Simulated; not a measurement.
The numbers below are computed, except where a source is named.
Question: Excited configurations of neutral radon: one electron is placed in a higher orbital outside [Hg] 6p5. The ground configuration is [Rn]. Level of theory: scalar-relativistic Kohn-Sham, LDA (Slater exchange, Perdew-Wang correlation), spin-polarised, spherical densities, finite nucleus; open shells are filled with parallel spins first (spin-orbit coupling, left out, can overturn this in heavy ions); Fermi nuclear charge, rms radius 5.6915 fm (a radial shooting solver on a logarithmic mesh with Libxc functionals). Excitation = E - E(ground); binding = E(ion) - E, where the ion is the core of charge +1; n* = 1/sqrt(2 binding) in atomic units, and the quantum defect is n - n*.

| outer orbital | excitation (eV) | binding (eV) | n* | quantum defect | eigenvalue (eV) | <r> (bohr) |
|---|---|---|---|---|---|---|
| 5f | 10.869 | 0.941 | 3.803 | 1.197 | -0.462 | 16.84 |
| 6d | 9.542 | 2.268 | 2.449 | 3.551 | -0.740 | 6.552 |
| 6f | 11.162 | 0.648 | 4.581 | 1.419 | -0.381 | 28.57 |
| 7p | 9.316 | 2.493 | 2.336 | 4.664 | -1.381 | 7.902 |
| 7d | 10.520 | 1.290 | 3.247 | 3.753 | -0.715 | 14.36 |
| 7f | 11.340 | 0.470 | 5.383 | 1.617 | -0.297 | 42.83 |

Estimate the row for 7s.

Answer: excitation (eV) 7.630; binding (eV) 4.180; n* 1.804; quantum defect 5.196; eigenvalue (eV) -2.432; <r> (bohr) 5.484. The Delta-SCF ionisation energy is 11.810 eV (NIST Atomic Spectra Database: 10.749 eV, measured). Self-interaction in the functional shifts the binding energies and quantum defects, so they are the method's values and not measured ones. Open shells are spherical and high-spin; term and fine-structure splittings are not resolved. Spin-orbit splitting is averaged out at the scalar-relativistic level.

Timing: 9 timed runs behind this needed 0.4 to 0.53 s of wall time each (median 0.45 s), on one thread (processor not recorded).
